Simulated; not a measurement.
Values are calculated unless marked as measured or tabulated.
Species: Lr3+. Configuration: [Rn] 5f14. Code: a radial shooting solver on a logarithmic mesh with Libxc functionals. Model: non-relativistic Kohn-Sham, PBE, spin-polarised, spherical densities, point nucleus; relativity is left out, which matters for an element this heavy.

Normalised radial functions P(r) = r R(r), r in bohr:

```
   r/bohr * 6s, o 6p, + 5f (the largest magnitude, 1.11, reaches the edge; | marks zero, & curves that meet)
0.0008766                             &*
 0.001361                             &*
 0.002113                             & *
 0.003308                             & *
 0.005136                             +o *
 0.007975                             +o *
  0.01238                             + &
  0.01923                             &  o
  0.02985                         *   +   o
  0.04635                        *    |+o
  0.07197                          o  |*  +
   0.1117                       o     |      * +
   0.1735                            *| o            +
   0.2694                    *        |       o +
   0.4183                   +  o      |       *
   0.6495  +                  o       |       *
    1.009      +   *                  |              o
    1.566       *          +          |                     o
    2.431                      *   +  |         o
    3.775                            *+ o
```

6s: eigenvalue -68.899 eV, 5 radial nodes at r = 0.0186, 0.0682, 0.166, 0.352, 0.742 bohr, <r> = 1.43 bohr, 90 % of the charge inside 2.03 bohr. 6p: eigenvalue -50.785 eV, 4 radial nodes at r = 0.0580, 0.158, 0.352, 0.773 bohr, <r> = 1.59 bohr, 90 % of the charge inside 2.29 bohr. 5f: eigenvalue -47.138 eV, 1 radial node at r = 0.344 bohr, <r> = 0.919 bohr, 90 % of the charge inside 1.43 bohr.

The calculation behind this took 0.29 s of wall time on one thread (processor not recorded).
